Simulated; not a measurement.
The numbers below are computed, except where a source is named.
Question: Species: the astatine ion At2+. Configuration: [Hg] 6p2 6d1 (not the ground configuration). Level of theory: scalar-relativistic Kohn-Sham, SCAN, spin-polarised, spherical densities, finite nucleus; open shells are filled with parallel spins first (spin-orbit coupling, left out, can overturn this in heavy ions); meta-GGA in the generalised Kohn-Sham scheme; Fermi nuclear charge, rms radius 5.5391 fm (a radial shooting solver on a logarithmic mesh with Libxc functionals). Some entries of the table are withheld. Estimate them.

orbital,occ.,eigenvalue (eV),<1/r> (bohr^-1),<r> (bohr)
1s up,1,-95990.41,107.2,0.01529
1s down,1,-95990.37,107.2,0.01529
2s up,1,-17452.89,25.24,0.06428
2s down,1,-17452.86,25.24,0.06428
2p up,3,-14847.42,21.86,0.05882
2p down,3,-14847.38,21.86,0.05882
3s up,1,-4289.454,9.350,0.1658
3s down,1,-4289.418,9.350,0.1658
3p up,3,-3546.507,8.378,0.1684
3p down,3,-3546.463,8.378,0.1684
3d up,5,-2820.552,7.829,0.1529
3d down,5,-2820.501,7.829,0.1529
4s up,1,-1034.572,4.039,0.3631
4s down,1,-1034.517,4.038,0.3631
4p up,3,-790.2068,3.615,0.3880
4p down,3,-790.1585,3.615,0.3880
4d up,5,-516.7014,3.256,0.4063
4d down,5,-516.6320,3.256,0.4062
4f up,7,-218.6814,2.882,0.4178
4f down,7,-218.5792,2.883,0.4177
5s up,1,-211.7628,1.734,0.7900
5s down,1,-211.7013,1.732,0.7909
5p down,3,-141.4425,1.496,0.8945
5p up,3,-141.4361,1.497,0.8947
5d up,5,-62.4843,1.174,1.118
5d down,5,-62.1156,1.182,1.109
6s up,1,-40.5764,0.6884,1.874
6s down,1,-38.7959,0.6975,1.852
6p up,2,-25.9213,(1),2.321
6d up,1,-11.8426,0.3625,3.453

Answer: 
(1) 6p up <1/r> (bohr^-1): 0.5469

Cost: the calculation behind this took 0.27 s of wall time on one thread (processor not recorded).
